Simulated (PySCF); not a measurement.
# Steps of a relaxation of Er(HCOO)3

Er(HCOO)3 (singlet in the valence; each metal's 4f electrons, 11 of them, lie in its core potential, out of spins and levels). PySCF 2.14.0, RKS PBE, Er lcecp-1-SVP with ECP57, O def2-SVP, C def2-SVP, H def2-SVP; non-relativistic Hamiltonian with scalar-relativistic core potentials where named; density fitting; no spin-orbit coupling. Origin of the start: displaced along the imaginary mode. Columns: position (Å) and force (eV/Å). Energies are counted from the last step; some of the 5 steps are shown. Forces carry noise of the integration grid, about 0.01 to 0.03 eV/Å.

Run from Python with OMP_NUM_THREADS=4. Where DIIS fails, smearing, a level shift and second-order steps follow.
It took 49 s on 4 threads of AMD EPYC 7R43 64-Core Processor (Zen 3), on a shared host, from the converged density of the start.

```xyz
13
step 0  E = 0.132 eV
Er    0.0000    0.0000    0.0000     0.00    0.00    0.00
O     2.0295    0.2500    1.1127     0.39   -0.34   -1.52
O     2.0295   -0.2500   -1.1127     0.39    0.34    1.52
C     2.6541    0.0000    0.0000    -0.87    0.00    0.00
H     3.7735    0.0000    0.0000    -0.05    0.00    0.00
O    -1.2313    1.6326    1.1127     0.11    0.51   -1.51
O    -0.7983    1.8826   -1.1127    -0.49    0.18    1.50
C    -1.3271    2.2985    0.0000     0.43   -0.75    0.00
H    -1.8868    3.2679    0.0000     0.03   -0.05    0.00
O    -0.7982   -1.8826    1.1127    -0.49   -0.18   -1.50
O    -1.2313   -1.6326   -1.1127     0.11   -0.51    1.51
C    -1.3270   -2.2986    0.0000     0.43    0.75    0.00
H    -1.8867   -3.2680    0.0000     0.03    0.05    0.00
```

```xyz
13
step 1  E = 0.016 eV
Er    0.0000    0.0000    0.0000     0.00    0.00    0.00
O     2.0366    0.2445    1.0809    -0.35    0.09    0.42
O     2.0366   -0.2444   -1.0809    -0.35   -0.09   -0.42
C     2.6519    0.0000    0.0000     0.58    0.00    0.00
H     3.7710    0.0000    0.0000     0.05    0.00    0.00
O    -1.2300    1.6415    1.0809     0.10   -0.35    0.43
O    -0.8066    1.8859   -1.0809     0.25   -0.25   -0.44
C    -1.3260    2.2966    0.0000    -0.29    0.50    0.00
H    -1.8855    3.2658    0.0000    -0.02    0.04    0.00
O    -0.8066   -1.8859    1.0809     0.25    0.25    0.44
O    -1.2300   -1.6415   -1.0809     0.10    0.35   -0.43
C    -1.3259   -2.2967    0.0000    -0.29   -0.50    0.00
H    -1.8855   -3.2658    0.0000    -0.02   -0.04    0.00
```

```xyz
13
step 3  E = 0.000 eV
Er    0.0000    0.0000    0.0000     0.00    0.00    0.00
O     2.0299    0.2425    1.0861    -0.01   -0.01   -0.02
O     2.0299   -0.2425   -1.0861    -0.01    0.01    0.02
C     2.6546    0.0000    0.0000    -0.01    0.00    0.00
H     3.7741    0.0000    0.0000     0.00    0.00    0.00
O    -1.2250    1.6367    1.0861     0.02    0.00   -0.01
O    -0.8050    1.8792   -1.0861     0.00   -0.01    0.00
C    -1.3273    2.2990    0.0000     0.00   -0.01    0.00
H    -1.8871    3.2684    0.0000     0.00    0.00    0.00
O    -0.8049   -1.8793    1.0861     0.00    0.01    0.00
O    -1.2250   -1.6367   -1.0861     0.02    0.00    0.01
C    -1.3273   -2.2990    0.0000     0.00    0.01    0.00
H    -1.8870   -3.2685    0.0000     0.00    0.00    0.00
```

Problem. Where does the relaxation end?

Solution. It converges at step 4 in D3:
```xyz
13
step 4  E = 0
Er    0.0000    0.0000    0.0000
O     2.0282    0.2396    1.0863
O     2.0282   -0.2395   -1.0863
C     2.6532    0.0000    0.0000
H     3.7726    0.0000    0.0000
O    -1.2216    1.6367    1.0863
O    -0.8067    1.8762   -1.0863
C    -1.3266    2.2977    0.0000
H    -1.8864    3.2672    0.0000
O    -0.8066   -1.8762    1.0863
O    -1.2215   -1.6367   -1.0863
C    -1.3266   -2.2978    0.0000
H    -1.8863   -3.2672    0.0000
```

Problem. How did the contacts change?

Solution. 
```csv
contact,start (Å),end (Å)
Er1–O2 (HCOO),2.328,2.313
Er1–O6 (HCOO),2.328,2.313
Er1–O11 (HCOO),2.328,2.313
Er1–O7 (HCOO),2.328,2.313
Er1–O10 (HCOO),2.328,2.313
```


An lcecp potential fixes the number of 4f electrons, so in runs with it no electron can move into or out of that shell.
